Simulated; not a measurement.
Input (wB97M-V/def2-TZVPD):

Input:
```yaml
crystal:
  periodic: [false, false, false]
  atoms:
    - {symbol: C, position_ang: [-0.60931432, -0.07150314, -0.00816678]}
    - {symbol: C, position_ang: [0.60862331, -0.07740318, 0.00545438]}
    - {symbol: H, position_ang: [-1.68778849, -0.07517656, -0.02038983]}
    - {symbol: H, position_ang: [1.68701490, -0.09152508, 0.01735328]}
    - {symbol: H, position_ang: [0.00491965, 1.06013952, 0.01931092]}
basis:
  gaussian:
    orbitals: def2-TZVPD
hamiltonian:
  xc: {name: wB97M-V}
magnetization: {spin_polarized: true, initial_magnetization: 1}
```

Output:

```
Functional definition: wB97M-V
integrals: 0.02 GiB planned
501 factors; their error is unknown
integrals: 0.06 GiB planned
201 factors; integrals over basis functions are off by at most 8.4e-6 eV
mean field: 0.42 GiB planned
mean field evaluation 1: about -2113.0713 eV, gradient 2.6e1 eV
mean field evaluation 2: about -2114.5791 eV, gradient 1.9e1 eV
mean field evaluation 4: about -2116.1876 eV, gradient 1.9e-1 eV
mean field evaluation 8: about -2116.1811 eV, gradient 4.3e-2 eV
mean field evaluation 16: about -2116.1812 eV, gradient 3.8e-4 eV
mean field -2116.18115673 eV, -77.7682231108 hartree, gradient 1.7e-5 eV, S^2 0.753467; 2 other end points of the search recorded, 0 dependent functions left out
reference -2116.18119394 eV, -77.7682244781 hartree; 8, 7 occupied and 93, 94 virtual orbitals, 501 factors
Total energy: -2116.18119394 eV, -77.7682244781 hartree
```
